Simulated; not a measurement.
Reaction (substitution at a C–N bond): `C=NC#N` + silanol → `N#CO[SiH3]` + `C=N`

Computed with an electronic-structure code on PBE0-D4/def2-TZVP structures; ΔE is electronic, products minus reactants. CBS: MP2 limit from def2 TZ/QZ plus the TZ coupled-cluster correction, frozen cores. This one scheme is used for every species. Functionals use def2-TZVPP. HSE06 is defined as in plane-wave codes.

```tsv
species	HSE06-D4 energy (Eh)
`C=NC#N`	-186.70319
`O[SiH3]`	-366.98078
`N#CO[SiH3]`	-459.12098
`C=N`	-94.54729
```

Task: Work out ΔE.

Result: ΔE = (-459.12098) + (-94.54729) − (-186.70319) − (-366.98078) = 0.01570 Eh = +41.2 kJ/mol. CCSD(T)/CBS gives +39.8 kJ/mol.

Largest T1 diagnostic among the species: 0.016.

Leaving LDA and LC-ωPBE aside and taking each functional with its dispersion term where it has one, the values, not all of them listed here, spread over 9.1 kJ/mol, from ωB97X-V to r2SCAN-D4. From BLYP to BHLYP (50 % exact exchange), in def2-TZVPP and without D4, ΔE moves by −4.2 kJ/mol.

Wall times of runs on species here: PBE0-D4/def2-TZVP vibrational analysis (4 runs), 11 to 74 s each. They ran on 2 threads of Arm Neoverse V1 or Arm Neoverse V2 (where recorded). Some shared hosts; development build.
